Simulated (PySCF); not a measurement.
F2H3, charge +1, multiplicity 1. Atoms are numbered in the order given.

```xyz
5

F      0.1098    -1.1471     0.0000
H     -0.6766    -1.6747     0.0000
H      0.0000     0.0000     0.0000
F     -0.1098     1.1471     0.0000
H      0.6766     1.6747     0.0000
```
Charge +1, spin multiplicity 1.

Coordinates come from a ωB97X-D3(BJ)/def2-TZVP optimisation.

Calculation: C-PCM-ωB97X/def2-TZVPD run with PySCF 2.14.0.

The values are the electrostatic part of the solvation free energy, E(continuum) − E(gas) at the gas-phase geometry, in a cavity of scaled van der Waals radii (PySCF's table); cavitation and dispersion terms are not included. In vacuum the orbital gap is 19.33 eV.

Computed values in water (ε = 78.36), chloroform (ε = 4.71), acetonitrile (ε = 35.69):
```json
[
 {"solvent": "water", "ε": "78.36", "ΔG(elec) (kcal/mol)": "-80.3", "gap (eV)": "19.16"},
 {"solvent": "chloroform", "ε": "4.71", "ΔG(elec) (kcal/mol)": "-63.9", "gap (eV)": "19.22"},
 {"solvent": "acetonitrile", "ε": "35.69", "ΔG(elec) (kcal/mol)": "-79.0", "gap (eV)": "19.17"}
]
```
